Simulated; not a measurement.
Question: These are the eigenvalues of the occupied orbitals of an atom or ion with whole-number occupations (Ry). Calculated with a radial shooting solver on a logarithmic mesh with Libxc functionals: scalar-relativistic Kohn-Sham, PBEsol, spin-polarised, spherical densities, finite nucleus; Fermi nuclear charge, rms radius of each element as measured or else 0.836 A^(1/3) + 0.57 fm.

1s up: -8747.660
1s down: -8747.660
2s up: -1644.583
2s down: -1644.582
2p up: -1362.794
2p down: -1362.793
3s up: -418.5698
3s down: -418.5463
3p up: -340.5109
3p down: -340.4865
3d up: -273.6245
3d down: -273.6052
4s up: -109.1312
4s down: -109.1147
4p up: -83.62350
4p down: -83.60913
4d up: -58.25933
4d down: -58.24359
4f up: -31.51607
4f down: -31.49232
5s up: -26.27227
5s down: -26.19304
5p up: -18.33012
5p down: -18.22631
5d up: -10.04075
5d down: -9.91140
6s up: -5.89209
6s down: -5.75677
6p up: -3.87874
6p down: -3.77069
5f up: -2.55578
7p up: -1.38559

Which element is it, and in what charge state? The configuration may be excited. Open shells, if any, are filled with parallel spins first.

Answer: Z = 93, neptunium, charge +3: Np3+ in [Rn] 5f3 7p1. The list shows which subshells hold electrons but not how many an open one holds; the 1s level, -4373.8 hartree, gives Z - s = 93.5 by -(Z - s)^2/2, which with screening and relativity narrows Z to a few neighbours, and the depths of the outer levels then fix element, charge and occupations together.

Timing: the calculation behind this took 0.32 s of wall time on one thread (processor not recorded).
